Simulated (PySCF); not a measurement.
CBrF3.
Z-matrix (Å and degrees, PBE0-D3(BJ)/def2-TZVP geometry), rows numbered from 1:
```
F 
C   1  1.3206
F   2  1.3206  1  108.80
F   2  1.3210  1  108.84  3  -118.44
Br  2  1.9311  1  110.10  3   120.82
```

Computed with PySCF at wB97X-D/pcSseg-2, non-relativistic, on one gas-phase PBE0-D3(BJ)/def2-TZVP geometry that isn't relaxed in the solvent. The solvent is an IEF-PCM continuum (cavity from Bondi-type radii × 1.2). The model holds no explicit solvent molecules, cavitation or dispersion. Spin–orbit coupling is left out although an atom past zinc is present.

Gas phase at wB97X-D/pcSseg-2: HOMO -11.11 eV, LUMO 0.92 eV, dipole 0.43 D.

Task: What does the continuum do to the energy, the frontier levels and the dipole at wB97X-D/pcSseg-2 in chloroform?

Result: 
```
   solvent      ε  E(solvent) − E(gas) (kJ/mol)  polarisation term (kJ/mol)  distortion of the solute (kJ/mol)  HOMO (eV)  LUMO (eV)  dipole (D)
chloroform  4.711                         -2.33                       -2.39                               0.06     -11.01       1.06        0.51
```

The polarisation term is half the interaction of the solute with the surface charges that it induces; the rest is the cost of distorting the solute's density. The sum is the electrostatic part of solvation alone.

The run took 28 s of wall time on Intel Xeon Platinum 8259CL at 2.50 GHz, one thread, no GPU, shared host with 96 logical CPUs at a one-minute load of 40, and the process peaked at 1.1 GiB of memory. This is the whole shielding run at wB97X-D/pcSseg-2 in chloroform, SCF included.

wB97X-D is run here without its empirical dispersion term; that term would change no orbital, density or response property at a fixed geometry.
